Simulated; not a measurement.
The dubnium ion Db2+, 103 electrons, occupied as [Hg] 5f14 6p5.75 6d2.25 7s1 (fractional occupations, a model configuration).

Method: scalar-relativistic Kohn-Sham, BP86, spin-unpolarised, spherical densities, finite nucleus; Fermi nuclear charge, rms radius 5.96 fm (estimated from 0.836 A^(1/3) + 0.57 fm); computed with a radial shooting solver on a logarithmic mesh with Libxc functionals.

Energy parts (eV):
part                       energy
total                 -1073501.43
kinetic                1351127.85
electron-nucleus      -2796763.17
Hartree                 388627.42
exchange-correlation    -16493.54

Orbitals (lengths in bohr, moments of r in powers of bohr; <r^-3> diverges for s and p1/2):
orbital  occ.  eigenvalue (eV)  <r^-3>   <1/r>       <r^4>
1s          2        -161661.9       -   159.7   9.315e-08
2s          2        -31920.37       -   37.73  0.00001185
2p          6        -25024.00   85390   28.72  0.00001275
3s          2        -8403.708       -   13.66   0.0004178
3p          6        -6543.314   21850   11.20   0.0005654
3d         10        -5252.354    2103   10.19   0.0004477
4s          2        -2317.666       -   5.990    0.007941
4p          6        -1713.695    6149   5.039     0.01204
4d         10        -1221.672   552.7   4.531     0.01468
4f         14        -740.6250   128.8   4.187     0.01413
5s          2        -569.3474       -   2.804      0.1227
5p          6        -372.5988    1657   2.346      0.2151
5d         10        -199.7518   127.3   1.983      0.3966
6s          2        -102.1909       -   1.210       2.680
6p       5.75         -54.9859   270.1  0.9263       7.214
5f         14         -41.9195   18.10   1.468       1.733
7s          1         -21.0464       -  0.4592       100.3
6d       2.25         -19.1473   9.924  0.5907       46.48
7p          0         -12.9086   34.75  0.3432       314.2

The highest occupied level is 6d at -19.147 eV. The electron density at the nucleus is 2.138e+07 e/bohr^3 (large components only). The density falls to 0.001 e/bohr^3 at r = 4.11 bohr.

Run time: the calculation behind this took 0.28 s (wall time) on one thread (processor not recorded).
